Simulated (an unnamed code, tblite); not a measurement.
Removing and adding an electron: Au(pzH)F (C3H4AuFN2). Charge 0, multiplicity 1. Geometry: PBE-D4/def2-SVP. The unnamed code, gas phase; energy differences of separate SCF runs; the oxidised species was run as a doublet alone; the reduced species was run as a doublet alone.

| atom | x (Å) | y (Å) | z (Å) |
| --- | --- | --- | --- |
| Au1 | 0.4022 | -0.9131 | -2.4124 |
| N2 | 0.0536 | -0.2713 | -0.5470 |
| C3 | -0.6507 | -0.8240 | 0.4613 |
| C4 | -0.6075 | 0.0107 | 1.5984 |
| C5 | 0.1667 | 1.1059 | 1.2199 |
| N6 | 0.5399 | 0.8949 | -0.0689 |
| H7 | -1.1464 | -1.7884 | 0.3096 |
| H8 | -1.0793 | -0.1619 | 2.5702 |
| H9 | 0.4756 | 2.0058 | 1.7616 |
| H10 | 1.1107 | 1.4792 | -0.6823 |
| F11 | 0.7352 | -1.5379 | -4.2104 |

In the def2 sets Au takes a core potential; there is no spin–orbit coupling. The xTB rows come from tblite. Correlated methods freeze 6 core orbitals; core or outer-core shells of Au are correlated, in sets that lack core-valence functions. The rows differ in basis, and correlated rows in double-zeta sets carry the largest basis error. HOMO above LUMO, or a gap near zero within one spin, warns that the state may not be the lowest or that an electron is smeared out.

| level | −HOMO (eV) | vertical IE (eV) | −LUMO (eV) | vertical EA (eV) | HOMO–LUMO gap (eV) | IE − EA (eV) | remarks |
| --- | --- | --- | --- | --- | --- | --- | --- |
| GFN1-xTB | 10.41 | 13.78 | 8.17 | 4.98 | 2.24 | 8.81 | – |
| GFN2-xTB | 9.80 | 13.64 | 7.68 | 4.27 | 2.12 | 9.36 | – |
| HF/def2-SVP | – | 8.06 | – | – | – | – | test for broken spin undecided (singlet) |
| PBE-D4/def2-TZVP | 5.69 | 8.80 | 2.14 | – | 3.55 | – | – |
| PBE-D4/def2-TZVPD | 5.76 | – | 2.19 | -0.29 | 3.57 | – | HOMO above zero (-1 doublet), gap within one spin near zero (-1 doublet) |
| PBE0-D4/def2-TZVP | 7.13 | 9.14 | 1.25 | – | 5.88 | – | – |
| r2SCAN0-D4/def2-TZVP | 7.33 | 9.21 | 1.19 | – | 6.15 | – | – |
| MP2/def2-SVP | – | 9.70 | – | – | – | – | test for broken spin undecided (singlet) |
| CCSD/def2-SVP | – | 9.26 | – | – | – | – | test for broken spin undecided (singlet) |
| CCSD(T)/def2-SVP | – | 9.29 | – | – | – | – | test for broken spin undecided (singlet) |

   A HOMO above zero means that the electron is unbound at that level or that self-interaction error raises the level; the energy of removing that electron tells which. Raw xTB energy differences between charge states are shifted by several eV; the methods need an empirical correction for them. A negative affinity means that the extra electron isn't bound; its size then hangs on the basis.

Wall times with 11 atoms in the input: PBE-D4/def2-TZVP single point in the unnamed code (2 runs), 4.6 to 10 s each on 4 threads; PBE-D4/def2-TZVPD single point in the unnamed code (2 runs), 7 to 52 s each on 4 threads; PBE0-D4/def2-TZVP single point in the unnamed code (2 runs), 9.5 to 53 s each on 4 threads; r2SCAN0-D4/def2-TZVP single point in the unnamed code (2 runs), 10 to 56 s each on 4 threads; CCSD(T)/def2-SVP single point in the unnamed code (2 runs), 60 s to 5.6 min each on 4 threads. They ran on Intel Xeon at 2.5 GHz. Each time covers all that its run computed. The hosts were shared, and the unnamed code was a development build.
